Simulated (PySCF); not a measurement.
Computed with PySCF 2.14.0 with PBE-D3(BJ)/def2-TZVP // PBE0-D3(BJ)/def2-TZVP.

```python
import json, numpy as np
from pyscf import gto, dft
from fastk import lowrank_exchange
atoms = """
Cl    -1.276621    -1.704286     0.012048
Ga    -0.028810     0.002921     0.000297
Cl    -0.908649     1.925812     0.010494
Br     2.214080    -0.224446    -0.022840
"""
def scf(charge, spin, dm0=None):
    mol = gto.M(atom=atoms, basis='def2-tzvp', ecp={}, charge=charge, spin=spin, verbose=4, max_memory=5040)
    mf = dft.KS(mol, xc='pbe').density_fit(auxbasis="def2-universal-jkfit")
    mf.disp = 'd3bj'
    mf.grids.level = 3
    mf.conv_tol = 1e-8
    mf.max_cycle = 60
    mf.kernel(dm0)
    if not mf.converged:
        mf = mf.newton().run(mf.mo_coeff, mf.mo_occ).undo_soscf()
    return mf
mf = scf(0, 0)
lowrank_exchange(mf)  # same exchange matrices as the stock routine, built faster for response steps
e, occ = np.ravel(mf.mo_energy), np.ravel(mf.mo_occ)
ev = 27.211386245988
occupied, empty = np.sort(e[occ > 0]) * ev, np.sort(e[occ == 0]) * ev
print("highest occupied levels (eV):", np.round(occupied[-6:], 3))
print("lowest empty levels (eV):", np.round(empty[:6], 3))
res = dict(converged=bool(mf.converged), energy=mf.e_tot, dispersion=float(mf.get_dispersion()) if mf.do_disp() else 0.0, nlc=bool(mf.do_nlc()), nao=mf.mol.nao, cycles=mf.cycles,
           occupied=occupied[-8:].tolist(), empty=empty[:8].tolist(), dipole=mf.dip_moment().tolist(), s2=float(mf.spin_square()[0]),
           mulliken=mf.mulliken_pop(verbose=3)[1].tolist(), meta_lowdin=mf.mulliken_meta(verbose=3)[1].tolist())
mf.grids = dft.gen_grid.Grids(mf.mol).set(level=1).build()  # coarser grid for the response steps
for singlet, n in ((True, 6), (False, 3)):
    td = mf.TDA(); td.singlet = singlet; td.nstates = n; td.conv_tol = 1e-4; td.kernel(); td.analyze(verbose=3)
    res["singlets" if singlet else "triplets"] = dict(e=(td.e * ev).tolist(), converged=np.ravel(td.converged).tolist(), f=td.oscillator_strength().tolist() if singlet else None)
json.dump(res, open("result.json", "w"))
```

Output (fastk is a local helper that only speeds up exchange builds; the second block of atomic charges is the meta-Löwdin one):

```
nuclear repulsion = 726.426076197042
number of shells = 58
number of NR pGTOs = 329
number of NR cGTOs = 170
basis = def2-tzvp
ecp = {}

******** <class 'pyscf.df.df_jk.DFRKS'> ********
method = DFRKS
initial guess = minao
damping factor = 0
level_shift factor = 0
DIIS = <class 'pyscf.scf.diis.CDIIS'>
diis_start_cycle = 1
diis_space = 8
diis_damp = 0
SCF conv_tol = 1e-08
SCF conv_tol_grad = None
SCF max_cycles = 60
direct_scf = False
XC library pyscf.dft.libxc version 7.1.2
    S. Lehtola, C. Steigemann, M. J. T. Oliveira, and M. A. L. Marques,  SoftwareX 7, 1–5 (2018)
XC functionals = pbe
    J. P. Perdew, K. Burke, and M. Ernzerhof,  Phys. Rev. Lett. 77, 3865 (1996)
    J. P. Perdew, K. Burke, and M. Ernzerhof,  Phys. Rev. Lett. 78, 1396 (1997)
    J. P. Perdew, K. Burke, and M. Ernzerhof,  Phys. Rev. Lett. 77, 3865 (1996)
    J. P. Perdew, K. Burke, and M. Ernzerhof,  Phys. Rev. Lett. 78, 1396 (1997)
radial grids:
    Treutler-Ahlrichs [JCP 102, 346 (1995); DOI:10.1063/1.469408] (M4) radial grids

becke partition: Becke, JCP 88, 2547 (1988); DOI:10.1063/1.454033
grids dens level: 3
symmetrized grids: False
small_rho_cutoff = 0
Initial guess from minao.
tot grids = 79088
Calc dispersion correction with DFTD3.
Parameters: xc=pbe, version=d3bj, atm=False
init E= -5417.3077215917
  HOMO = -0.304454411167116  LUMO = -0.101892069510363  gap/eV = 5.51200
cycle= 1 E= -5418.40890092327  delta_E= -1.1  |g|=  1.2  |ddm|= 2.12
  HOMO = -0.253284583652053  LUMO = -0.136693300181746  gap/eV = 3.17261
cycle= 2 E= -5417.98693945322  delta_E= 0.422  |g|= 2.08  |ddm|=  1.9
  HOMO = -0.27018579107463  LUMO = -0.095781281143127  gap/eV = 4.74579
cycle= 3 E= -5418.5420389433  delta_E= -0.555  |g|= 0.259  |ddm|= 1.48
  HOMO = -0.281798620064547  LUMO = -0.111739467236578  gap/eV = 4.62755
cycle= 4 E= -5418.55659613926  delta_E= -0.0146  |g|= 0.0907  |ddm|= 0.286
  HOMO = -0.283605701037862  LUMO = -0.108571625645311  gap/eV = 4.76292
cycle= 5 E= -5418.55896066133  delta_E= -0.00236  |g|= 0.0157  |ddm|= 0.0929
  HOMO = -0.281625722317249  LUMO = -0.108953794284198  gap/eV = 4.69864
cycle= 6 E= -5418.55901333393  delta_E= -5.27e-05  |g|= 0.00811  |ddm|= 0.0247
  HOMO = -0.282318357682073  LUMO = -0.108855031599781  gap/eV = 4.72018
cycle= 7 E= -5418.5590332298  delta_E= -1.99e-05  |g|= 0.000766  |ddm|= 0.00906
  HOMO = -0.282273949473772  LUMO = -0.108819598371817  gap/eV = 4.71993
cycle= 8 E= -5418.55903328129  delta_E= -5.15e-08  |g|= 0.000129  |ddm|= 0.00049
  HOMO = -0.282276027429693  LUMO = -0.108824214685372  gap/eV = 4.71986
cycle= 9 E= -5418.55903328471  delta_E= -3.42e-09  |g|= 4.33e-05  |ddm|= 0.000127
  HOMO = -0.282276334302435  LUMO = -0.108825926741387  gap/eV = 4.71983
Extra cycle  E= -5418.55903328461  delta_E= 1.02e-10  |g|= 4.9e-05  |ddm|= 6.78e-05
converged SCF energy = -5418.55903328461
highest occupied levels (eV): [-8.858 -8.29  -8.245 -8.152 -7.921 -7.681]
lowest empty levels (eV): [-2.961 -2.359  0.716  0.775  1.868  2.959]
Calc dispersion correction with DFTD3.
Parameters: xc=pbe, version=d3bj, atm=False
Dipole moment(X, Y, Z, Debye):  0.32000, -0.03246, -0.00330
 ** Mulliken atomic charges  **
charge of    0Cl =     -0.18081
charge of    1Ga =      0.52882
charge of    2Cl =     -0.18081
charge of    3Br =     -0.16720
 ** Mulliken atomic charges  **
charge of    0Cl =     -0.21912
charge of    1Ga =      0.61227
charge of    2Cl =     -0.21912
charge of    3Br =     -0.17404
tot grids = 27384

******** <class 'pyscf.tdscf.rks.TDA'> for <class 'pyscf.df.df_jk.DFRKS'> ********
nstates = 6 singlet
deg_eia_thresh = 1.000e-03
wfnsym = None
conv_tol = 0.0001
eigh lindep = 1e-12
eigh level_shift = 0
eigh max_cycle = 100

Excitation energies (eV)
[4.90010619 5.09954904 5.36297234 5.39685979 5.44895538 5.50883351]

** Singlet excitation energies and oscillator strengths **
Excited State   1:      4.90011 eV    253.02 nm  f=0.0058
Excited State   2:      5.09955 eV    243.13 nm  f=0.0024
Excited State   3:      5.36297 eV    231.19 nm  f=0.0000
Excited State   4:      5.39686 eV    229.73 nm  f=0.0204
Excited State   5:      5.44896 eV    227.54 nm  f=0.0000
Excited State   6:      5.50883 eV    225.06 nm  f=0.0202

******** <class 'pyscf.tdscf.rks.TDA'> for <class 'pyscf.df.df_jk.DFRKS'> ********
nstates = 3 triplet
deg_eia_thresh = 1.000e-03
wfnsym = None
conv_tol = 0.0001
eigh lindep = 1e-12
eigh level_shift = 0
eigh max_cycle = 100

Excitation energies (eV)
[4.56280384 4.79458171 5.02440288]

** Triplet excitation energies and oscillator strengths **
Excited State   1:      4.56280 eV    271.73 nm  f=0.0000
Excited State   2:      4.79458 eV    258.59 nm  f=0.0000
Excited State   3:      5.02440 eV    246.76 nm  f=0.0000
```

Cost: roughly 50 core-seconds.
